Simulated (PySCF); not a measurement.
PySCF input for Ga(F)(OH)2(OH2) (FGaH₄O₃), SMILES O.[OH][Ga]([OH])[F] (of its parts, which are bonded in the computed structure), neutral, multiplicity 1, PBE/pcSseg-1. Coordinates come from a B3LYP-D3(BJ)/def2-SVP optimisation. The values are those of a single conformer.

```python
import numpy as np
from pyscf import gto, scf, dft
from pyscf.prop.nmr import rks as nmr

mol = gto.M(
    atom='''
    Ga    0.15175955   -0.11886335   -0.12417930
    F     1.24554755    1.20745635    0.32949647
    O     0.63912893   -1.79829038    0.24297814
    H     1.40813990   -1.84693928    0.82521398
    O    -1.03794997    0.22604631   -1.43398387
    H    -1.12440487   -0.46815709   -2.09803769
    O    -1.27290633    0.66520319    1.20980761
    H    -1.95134901    0.87497895    0.54013648
    H    -0.87304085    1.51410114    1.46636250
    ''',
    basis='pcSseg-1',
    charge=0,
    spin=0,
    max_memory=1600,
    verbose=3,
)
mf = dft.RKS(mol, xc='pbe')
mf.grids.level = 3
mf.conv_tol = 1e-10
mf.max_cycle = 100
mf.kernel()
n = nmr.NMR(mf)
n.verbose = 2
n.max_cycle_cphf = 60
sigma = n.kernel()
print('atom   isotropic/ppm   span/ppm')
for i, s in enumerate(sigma):
    w = np.linalg.eigvalsh((s + s.T) / 2)
    print(f'{mol.atom_symbol(i):2s}{i + 1:3d} {w.mean():14.3f} {w[2] - w[0]:11.3f}')
```

Program output:

```
converged SCF energy = -2252.06621957778
atom   isotropic/ppm   span/ppm
Ga  1       1505.025     472.739
F   2        345.038     152.311
O   3        304.055      54.863
H   4         30.258      22.740
O   5        307.110      70.045
H   6         30.158      23.735
O   7        275.653      77.388
H   8         27.875      19.103
H   9         28.451      18.570
```

The run converged.

Cost: very roughly 16 core-seconds.
